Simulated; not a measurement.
Reaction (ligand exchange at the Si–C bond): `C[SiH](N)[CH2][AlH2]` + CH₃NH₂ → `CN[SiH](C)N` + `[CH3][AlH2]`

Computed with an electronic-structure code on PBE0-D4/def2-TZVP structures; ΔE is electronic, products minus reactants. CBS: MP2 limit from def2 TZ/QZ plus the TZ coupled-cluster correction, frozen cores. This one scheme is used for every species. DFT in def2-TZVPP. B3LYP here is the variant with VWN-RPA as its local correlation; programs differ in this. Each species was taken in one conformer, which may not be the lowest.

(1) Is it downhill or uphill in electronic energy at CCSD(T)/CBS, and by how much? (An estimate is asked.)

(2) What do these levels give: PBE-D4, r2SCAN-D4, B3LYP-D4, ωB97X-V, PBE, r2SCAN, PBE0, B3LYP, SCS-MP2/def2-TZVPP, CCSD(T)/def2-TZVPP, MP2/def2-QZVPP, MP2/CBS(def2)? (An estimate is asked.)

Largest T1 diagnostic among the species: 0.010.

## Answers

(1) The calculation gave: Downhill: ΔE = -12.3 kcal/mol.

(2) The calculation gave: PBE-D4 -11.1, r2SCAN-D4 -12.3, B3LYP-D4 -13.2, ωB97X-V -12.6, PBE -11.4, r2SCAN -12.4, PBE0 -11.8, B3LYP -13.9, SCS-MP2/def2-TZVPP -13.0, CCSD(T)/def2-TZVPP -12.3, MP2/def2-QZVPP -12.6, MP2/CBS(def2) -12.6 kcal/mol.

In def2-TZVPP, CCSD(T) changes the Hartree–Fock value by +2.7 kcal/mol (the triples alone add +0.5 kcal/mol) and MP2 changes it by +2.4 kcal/mol.

Wall times of runs on species here (7 to 15 atoms): PBE-D4/def2-TZVPP single point (4 runs), 1.1 to 3.6 s each; r2SCAN-D4/def2-TZVPP single point (4 runs), 2.1 to 7.5 s each; MP2/def2-QZVPP single point (3 runs), 4.9 to 49 s each; CCSD(T)/def2-TZVPP single point (4 runs), 6 s to 19 min each. They ran on 2 to 4 threads of Arm Neoverse V2 (where recorded). Some hosts were shared, and the program was a development build.
